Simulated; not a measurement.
A geometry optimisation was started from the structure below. SiF3(CH3), start shape: square pyramidal with the centre at the apex.

```xyz
8

Si    -0.7800     0.0000     0.7184
C      0.9130     0.0000    -0.0711
H      1.6770     0.0000     0.7063
H      1.0256    -0.8898    -0.6905
H      1.0256     0.8898    -0.6905
F     -0.7800     1.5210     0.0091
F     -2.3010     0.0000     0.0091
F     -0.7800    -1.5210     0.0091
```
Charge 0, spin multiplicity 1.

The numbers are results of PBE/def2-TZVP, restricted, not measurements.

After 15 energy evaluations the energy has fallen by 134.0 kcal/mol and the intended bonds are there, in a shape that is tetrahedral. The end point (C3v): first-order saddle, 129i cm⁻¹. The lowest imaginary mode moves mainly H4, H5, H3. The symmetry of the start probably held the run here.
Followed downhill from there, the structure relaxes by a further 1.00 kcal/mol and now the bonds are those of the previous point, in a shape that is tetrahedral (now against before: another conformation, F–Si–C–H torsions 60° against 0/120°). The end point (C3v): minimum.

Final geometry:
Bonds (Å): Si1–C2 1.840, Si1–F6 1.598, Si1–F7 1.598, Si1–F8 1.598, C2–H3 1.099, C2–H4 1.099, C2–H5 1.099; angles (°): C2–Si1–F6 111.7, C2–Si1–F7 111.7, C2–Si1–F8 111.7, F6–Si1–F7 107.1, F6–Si1–F8 107.1, F7–Si1–F8 107.1, Si1–C2–H3 110.5, Si1–C2–H4 110.5, Si1–C2–H5 110.5, H3–C2–H4 108.4, H3–C2–H5 108.4, H4–C2–H5 108.4.

Bonds are judged by distance (1.2 times the sum of covalent radii, 1.32 for bridging hydrogen, 1.5 where pieces are held stiffly; atoms across a flat four-ring of two O, N, S or halogen bridges, and doubly bridged s-block atoms, are not joined).
